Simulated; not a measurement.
Reaction (germylene formation by 1,1-elimination): `[CH3][Ge]([CH3])([SH])[SH]` → `CC` + `[SH][Ge][SH]`

Gas-phase electronic energies from the program, PBE0-D4/def2-TZVP geometries. CCSD(T)/CBS is the MP2 limit (def2-TZVPP, def2-QZVPP) plus CCSD(T) − MP2 in def2-TZVPP, frozen cores. This one scheme is used for every species. For Ge outer-core shells are correlated without core-valence functions, which leaves a few kJ/mol of doubt a bond. Scalar relativity is left out up to krypton. One conformer a species, not always the lowest.

`[CH3][Ge]([CH3])([SH])[SH]`:

```xyz
13

C    -0.494   -1.228    1.254
Ge    0.225    0.092    0.019
C    -1.017    0.610   -1.385
S     0.746    1.996    1.062
S     2.072   -0.842   -0.818
H    -0.731   -2.150    0.718
H    -1.401   -0.838    1.717
H     0.235   -1.450    2.034
H    -0.545    1.324   -2.061
H    -1.312   -0.273   -1.954
H    -1.905    1.069   -0.948
H     1.679    1.428    1.844
H     2.448    0.263   -1.482
```

`CC`:

Z-matrix (Å, degrees):
```
C
C 1 1.519
H 1 1.093 2 111.4
H 1 1.093 2 111.4 3 120.0
H 1 1.093 2 111.4 3 -120.0
H 2 1.093 1 111.4 3 180.0
H 2 1.093 1 111.4 3 -60.0
H 2 1.093 1 111.4 3 60.0
```

`[SH][Ge][SH]`:

```xyz
5

S    -1.902   -0.124    0.692
Ge    0.268   -0.394    1.182
S     1.069    0.208   -0.818
H    -1.791    0.282   -0.585
H     2.355    0.029   -0.471
```

```
                     species  MP2/def2-TZVPP energy (Eh)
`[CH3][Ge]([CH3])([SH])[SH]`                 -2951.93300
                        `CC`                   -79.63077
              `[SH][Ge][SH]`                 -2872.25869
```

Q: Work out ΔE.

A: ΔE = (-79.63077) + (-2872.25869) − (-2951.93300) = 0.04354 Eh = +114.3 kJ/mol. CCSD(T)/CBS gives +84.7 kJ/mol.

Largest T1 diagnostic among the species: 0.014.

In def2-TZVPP, CCSD(T) changes the Hartree–Fock value by +34.4 kJ/mol (the triples alone add +1.9 kJ/mol) and MP2 changes it by +50.3 kJ/mol. The D4 term adds +20.2 kJ/mol with B3LYP and +11.9 kJ/mol with PBE0; it sums over pairs of atoms, weighted by their polarisabilities, and B3LYP, whose exchange is more repulsive, gets the larger term. From PBE to PBE0 (25 % exact exchange), in def2-TZVPP and without D4, ΔE moves by +21.0 kJ/mol.

B3LYP here is the variant with VWN-RPA as its local correlation; programs differ in this.

Wall times of runs on species here (5 to 13 atoms): PBE0-D4/def2-TZVPP single point (3 runs), 0.65 to 3.2 s each on 2 threads, plus one NVIDIA H100 GPU for one of the runs; MP2/def2-QZVPP single point, 6 s on one NVIDIA H100 GPU, with 2 threads; PBE0-D4/def2-TZVP relaxation (3 runs), 2.7 to 21 s each on 2 threads, plus one NVIDIA H100 GPU for one of the runs; CCSD(T)/def2-QZVPP single point (2 runs), 10 s to 4.8 min each on 2 threads, plus one NVIDIA H100 GPU for one of the runs. The processor was AMD EPYC 7R13 (where recorded). Some hosts and some GPUs were shared, and the program was a development build.
